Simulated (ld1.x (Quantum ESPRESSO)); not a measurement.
**Cutoff test, vanadium, PAW**

| Property | Result |
| --- | --- |
| Element | vanadium (V) |
| Generator | ld1.x (Quantum ESPRESSO) 7.5 |
| Type | PAW |
| Functional | PBE |
| Relativity | scalar-relativistic |
| Frozen core | [Ar] |
| Valence charge | 5 |
| Reference configuration | 3d3 4s1.5 4p0.5 |
| Partial waves | 4s (bound): rcut 2.05, rcutus 2.45 bohr; 4s channel at 0.35 Ry: rcut 2.05, rcutus 2.45 bohr; 4p (bound): rcut 2.90, rcutus 3.85 bohr; 4p channel at 0.2 Ry: rcut 2.90, rcutus 3.85 bohr; 3d (bound): rcut 1.85, rcutus 2.30 bohr; 3d channel at 0.1 Ry: rcut 1.85, rcutus 2.30 bohr |
| Local potential | all-electron potential smoothed inside 3.65 bohr (lloc = -1) |
| Core correction | Bessel-smoothed model core, default radius (core density twice the valence density) |
| Augmentation charge | PSQ, inside the norm-conserving radii |

The pseudo-atom Hamiltonian at the reference potential is diagonalised in spherical Bessel functions j_l(qr) that vanish at 20 bohr, with q² up to the cutoff. All-electron valence levels (Ry): 4s -0.3778, 4p -0.1316, 3d -0.4303.

Question: How do the lowest levels (Ry) of each channel move with the cutoff, and are there ghosts?

Answer:

| cutoff (Ry) | s #1 | s #2 | p #1 | p #2 | d #1 | f #1 | f #2 | Σ f·Δε (mRy) |
| --- | --- | --- | --- | --- | --- | --- | --- | --- |
| 8 | -2.1761 | -0.3777 | -0.1316 | 0.0272 | -0.3367 | 0.0917 | 0.2112 | 281.0 |
| 10 | -2.4435 | -0.3777 | -0.1316 | 0.0272 | -0.3870 | 0.0917 | 0.2112 | 130.2 |
| 15 | -2.5250 | -0.3778 | -0.1316 | 0.0272 | -0.4244 | 0.0917 | 0.2112 | 18.0 |
| 18 | -2.5461 | -0.3778 | -0.1316 | 0.0272 | -0.4296 | 0.0917 | 0.2112 | 2.1 |
| 25 | -2.5722 | -0.3778 | -0.1316 | 0.0272 | -0.4300 | 0.0917 | 0.2112 | 0.9 |
| 30 | -2.5734 | -0.3778 | -0.1316 | 0.0272 | -0.4302 | 0.0917 | 0.2112 | 0.3 |
| 400 | -2.5849 | -0.3778 | -0.1316 | 0.0272 | -0.4303 | 0.0917 | 0.2112 | 0.0 |

Result: ghost state, extra bound levels that the all-electron valence spectrum of the same l lacks: s at -35.2 eV (a true bound ghost makes a file unfit for plane-wave use); 10 mRy is reached at 18 Ry and 1 mRy at 21 Ry.

Test run stopped at test 1 of 7 (negative rho).

Run time: the run behind this took 0.96 s on one thread (processor not recorded).
